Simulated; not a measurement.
Program: an electronic-structure code.

Input:

```yaml
crystal:
  periodic: [false, false, false]
  atoms:
    - { symbol: "N", position_ang: [0.347172, 1.330262, -0.848868] }
    - { symbol: C, position_ang: [0.362843, 0.420992, 0.048985] }
    - { symbol: O, position_ang: [1.233401, 0.55241, 1.08155] }
    - { symbol: Al, position_ang: [-0.772104, -1.220247, 0.118539] }
    - { symbol: H, position_ang: [-0.343757, 1.132205, -1.577351] }
    - { symbol: H, position_ang: [1.721448, 1.385285, 0.928205] }
    - { symbol: H, position_ang: [-1.793084, -1.368438, -1.08468] }
    - { symbol: H, position_ang: [-0.66382, -2.28957, 1.27772] }
basis:
  gaussian: { orbitals: def2-SVP }
hamiltonian:
  xc: b3lyp
neb:
  order_check: false
  images: 5
  f_tol: 0.05
  max_iterations: 8
  optimiser: lbfgs
  climbing: true
  final_atoms:
    - { symbol: "N", position_ang: [-0.18469277, 0.20106882, -0.53080015] }
    - { symbol: C, position_ang: [0.76312427, 0.75168007, 0.15020755] }
    - { symbol: O, position_ang: [1.19059146, 0.29588721, 1.29300704] }
    - { symbol: Al, position_ang: [-1.12825863, -1.5433127, 0.21111816] }
    - { symbol: H, position_ang: [-0.39891602, 0.68238872, -1.40369445] }
    - { symbol: H, position_ang: [0.65453968, -0.52992344, 1.51793961] }
    - { symbol: H, position_ang: [-2.09869936, -1.5741324, -1.11473041] }
    - { symbol: H, position_ang: [1.29441037, 1.65924273, -0.17894734] }
  initial_path:
    images:
      - { positions_ang: [[0.347172, 1.330262, -0.848868], [0.362843, 0.420992, 0.048985], [1.233401, 0.55241, 1.08155], [-0.772104, -1.220247, 0.118539], [-0.343757, 1.132205, -1.577351], [1.721448, 1.385285, 0.928205], [-1.793084, -1.368438, -1.08468], [-0.66382, -2.28957, 1.27772]] }
      - { positions_ang: [[0.28392141, 1.26024067, -0.79745462], [0.34008417, 0.33450399, 0.06667134], [1.22921441, 0.45255774, 1.08676457], [-0.73979804, -1.30773257, 0.05266178], [-0.43044596, 1.12840419, -1.5450235], [1.75073504, 1.29206466, 1.02948178], [-1.80403453, -1.45348079, -1.12886771], [-0.5375775, -1.76365889, 1.17986637]] }
      - { positions_ang: [[0.22067082, 1.19021934, -0.74604124], [0.31732534, 0.24801598, 0.08435767], [1.22502783, 0.35270547, 1.09197914], [-0.70749209, -1.39521813, -0.01321543], [-0.51713492, 1.12460338, -1.51269601], [1.78002207, 1.19884432, 1.13075856], [-1.81498506, -1.53852358, -1.17305543], [-0.411335, -1.23774779, 1.08201274]] }
      - { positions_ang: [[0.15742023, 1.12019802, -0.69462787], [0.29456651, 0.16152797, 0.10204401], [1.22084124, 0.25285321, 1.09719371], [-0.67518613, -1.4827037, -0.07909265], [-0.60382388, 1.12080257, -1.48036851], [1.80930911, 1.10562398, 1.23203534], [-1.82593559, -1.62356636, -1.21724314], [-0.2850925, -0.71183668, 0.98415911]] }
      - { positions_ang: [[0.04338256, 0.81382162, -0.64001863], [0.45075243, 0.35824534, 0.11809852], [1.21075798, 0.26719787, 1.16246482], [-0.82621029, -1.5029067, 0.01764429], [-0.53552126, 0.97466462, -1.45481049], [1.42438597, 0.56044151, 1.32733676], [-1.91685684, -1.60708838, -1.18307223], [0.24140846, 0.07852312, 0.59645696]] }
      - { positions_ang: [[-0.0706551, 0.50744522, -0.58540939], [0.60693835, 0.5549627, 0.13415303], [1.20067472, 0.28154254, 1.22773593], [-0.97723446, -1.5231097, 0.11438122], [-0.46721864, 0.82852667, -1.42925247], [1.03946282, 0.01525903, 1.42263819], [-2.0077781, -1.59061039, -1.14890132], [0.76790941, 0.86888292, 0.20875481]] }
      - { positions_ang: [[-0.18469277, 0.20106882, -0.53080015], [0.76312427, 0.75168007, 0.15020755], [1.19059146, 0.29588721, 1.29300704], [-1.12825863, -1.5433127, 0.21111816], [-0.39891602, 0.68238872, -1.40369445], [0.65453968, -0.52992344, 1.51793961], [-2.09869936, -1.5741324, -1.11473041], [1.29441037, 1.65924273, -0.17894734]] }
  spring: -5.0
```

Command:

```bash
$ dft run input.yaml --threads 1 --pin off --max-ram 2048MiB --backend cpu --events-out ev --progress --plain --runs-dir out
```

Task: Does this input run?

Result: The input was rejected before any iteration.

```
Error: invalid value for `neb.spring`: must be finite and > 0; got -5 eV/Å²
```

Run time: the B3LYP/def2-SVP path search behind this (8 atoms in its input) lasted 0.03 s of wall time on one thread of Intel Xeon 6975P-C (Granite Rapids). The host was shared with other jobs. The program was a development build.
